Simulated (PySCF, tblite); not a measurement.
Isomers of C5H13PS, one GFN2-xTB conformer each. Single-point energies are computed at PBE0/pcSseg-1 (PySCF, gas phase, no added dispersion term), electronic only.

Task: Rank them by PBE0/pcSseg-1 energy, lowest first (kJ/mol).
A. `[CH3:1][CH2:2][CH2:3][P:4]([CH3:5])([CH3:6])=[S:7]` with C1–C2–C3–P4 173°, C2–C3–P4–C5 72°
B. `[CH3:1][CH:2]([CH3:3])[CH2:4][P@@H:5]([CH3:6])=[S:7]` with C1–C2–C4–P5 -62°, C2–C4–P5–C6 -172°
C. `[CH2:1]=[P:2]([CH3:3])([CH3:4])[CH2:5][S:6][CH3:7]` with C1–P2–C5–S6 180°, P2–C5–S6–C7 180°
D. `[CH3:1][S:2][CH2:3][PH:4][CH:5]([CH3:6])[CH3:7]` with C1–S2–C3–P4 -171°, S2–C3–P4–C5 -49°, C3–P4–C5–C6 -75°

Result: A (0.0), B (38.6), D (144.4), C (263.6).

GFN2-xTB itself gives, in the same order: 6.0, 0.0, 143.2, 281.1. GFN2-xTB puts CC(C)C[P@@H](C)=S lowest instead; measured from each level's own lowest isomer, the values differ by up to 38.6 kJ/mol (CC(C)C[P@@H](C)=S: 0.0 against 38.6).

Task: Which frontier levels, dipoles and rotational constants go with these structures?

Result: 
```tsv
SMILES	HOMO (eV, PBE0/pcSseg-1)	LUMO (eV)	dipole (D)	A, B, C (MHz)
CCCP(C)(C)=S	-6.30	0.90	4.70	2276, 1105, 962.2
CC(C)C[P@@H](C)=S	-6.49	0.68	4.36	2598, 1064, 896.0
CSCPC(C)C	-6.36	0.62	1.29	3198, 866.0, 814.1
C=P(C)(C)CSC	-5.29	0.63	2.96	3319, 905.7, 900.6
```

Task: What happens when harmonic zero-point energies from GFN2-xTB frequencies are added?

Result: 
```csv
SMILES,ZPE (kJ/mol),electronic (kJ/mol),with ZPE (kJ/mol)
CCCP(C)(C)=S,441.8,0.0,0.0
CC(C)C[P@@H](C)=S,441.7,38.6,38.5
CSCPC(C)C,437.3,144.4,139.9
C=P(C)(C)CSC,424.7,263.6,246.6
```

The zero-point energies span 17.1 kJ/mol. The order is unchanged.

Task: As an exercise, what shares would exp(−E/RT) give at 2000 K from these electronic energies alone (no entropy, no degeneracies)?

Result: RT = 16.629 kJ/mol: CCCP(C)(C)=S 91.0 %, CC(C)C[P@@H](C)=S 8.9 %, CSCPC(C)C under 0.1 %, C=P(C)(C)CSC under 0.1 %.

Wall time of the runs with 20 atoms in the input, where recorded: PBE0/pcSseg-1 NMR shielding in PySCF (4 runs), 28 s to 2 min each. They ran on one thread of AMD EPYC 7R43 or Arm Neoverse V1 (where recorded). Some hosts were shared with other jobs, which can slow a run.
